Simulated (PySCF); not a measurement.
Molfile (atoms numbered from 1):
```
C6H11PSe
     RDKit          3D

 19 19  0  0  0  0  0  0  0  0999 V2000
    0.3638    2.1787    0.0368 C   0  0  0  0  0  0  0  0  0  0  0  0
   -0.0820    0.7559    0.0940 C   0  0  0  0  0  0  0  0  0  0  0  0
    0.6686   -0.3216   -0.2125 C   0  0  0  0  0  0  0  0  0  0  0  0
    2.0898   -0.3932   -0.6498 C   0  0  0  0  0  0  0  0  0  0  0  0
   -0.2994   -1.8492   -0.0142 P   0  0  1  0  0  5  0  0  0  0  0  0
    0.6059   -3.5100    0.8818 Se  0  0  0  0  0  2  0  0  0  0  0  0
   -1.6797   -0.9896    0.8381 C   0  0  0  0  0  0  0  0  0  0  0  0
   -1.5173    0.4913    0.4924 C   0  0  0  0  0  0  0  0  0  0  0  0
    0.2801    2.6481    1.0314 H   0  0  0  0  0  0  0  0  0  0  0  0
    1.3986    2.2871   -0.3111 H   0  0  0  0  0  0  0  0  0  0  0  0
   -0.2873    2.7590   -0.6387 H   0  0  0  0  0  0  0  0  0  0  0  0
    2.6108    0.5668   -0.5326 H   0  0  0  0  0  0  0  0  0  0  0  0
    2.6221   -1.1586   -0.0624 H   0  0  0  0  0  0  0  0  0  0  0  0
    2.1658   -0.6969   -1.7076 H   0  0  0  0  0  0  0  0  0  0  0  0
   -0.8075   -2.1095   -1.3236 H   0  0  0  0  0  0  0  0  0  0  0  0
   -2.6549   -1.4183    0.5699 H   0  0  0  0  0  0  0  0  0  0  0  0
   -1.5081   -1.1765    1.9093 H   0  0  0  0  0  0  0  0  0  0  0  0
   -2.1777    0.7780   -0.3467 H   0  0  0  0  0  0  0  0  0  0  0  0
   -1.8111    1.1374    1.3366 H   0  0  0  0  0  0  0  0  0  0  0  0
  1  2  1  0
  2  3  2  0
  3  4  1  0
  3  5  1  0
  5  6  2  0
  5  7  1  0
  7  8  1  0
  8  2  1  0
  1  9  1  0
  1 10  1  0
  1 11  1  0
  4 12  1  0
  4 13  1  0
  4 14  1  0
  5 15  1  6
  7 16  1  0
  7 17  1  0
  8 18  1  0
  8 19  1  0
M  END
```

Geometry: PBE0-D3(BJ)/def2-SVP; GIAO absolute shieldings from PySCF, gas phase, non-relativistic, averaged over equivalent atoms.

At PBE0/pcSseg-1 (222 basis functions, 92 s wall time on 1 thread of an Arm Neoverse N1, shared host):
| atoms | σ (ppm) |
| --- | --- |
| C2 | 30.7 |
| C3 | 49.1 |
| C8 | 146.8 |
| C7 | 149.9 |
| C1 | 165.7 |
| C4 | 171.8 |
| P5 | 283.2 |
| Se6 | 2165.6 |
| H15 | 23.45 |
| H19 | 28.92 |
| H18 | 28.93 |
| H16 | 28.96 |
| H12/H13/H14 | 29.27 |
| H9/H10/H11 | 29.42 |
| H17 | 29.63 |

Q: Estimate the result of repeating the calculation with wB97X-D/pcSseg-1.

A: 
| atoms | σ at wB97X-D/pcSseg-1 | change |
| --- | --- | --- |
| C2 | 29.5 | -1.2 |
| C3 | 48.9 | -0.2 |
| C8 | 147.7 | +0.9 |
| C7 | 150.5 | +0.6 |
| C1 | 165.9 | +0.2 |
| C4 | 172.2 | +0.4 |
| P5 | 278.2 | -5.0 |
| Se6 | 2167.1 | +1.5 |
| H15 | 23.92 | +0.47 |
| H19 | 29.11 | +0.19 |
| H18 | 29.14 | +0.21 |
| H16 | 29.14 | +0.18 |
| H12/H13/H14 | 29.41 | +0.14 |
| H9/H10/H11 | 29.56 | +0.14 |
| H17 | 29.75 | +0.12 |

The largest change is at P5 (phosphorus bonded to 2 C, Se, H, in a 5-membered ring). Cost: 222 basis functions, 98 s wall time on 1 thread of an Arm Neoverse N1, shared host. The order of the carbon signals is the same at both levels.

Relativistic effects, spin–orbit coupling among them, are left out; they matter for Se and for the light atoms bonded to it.
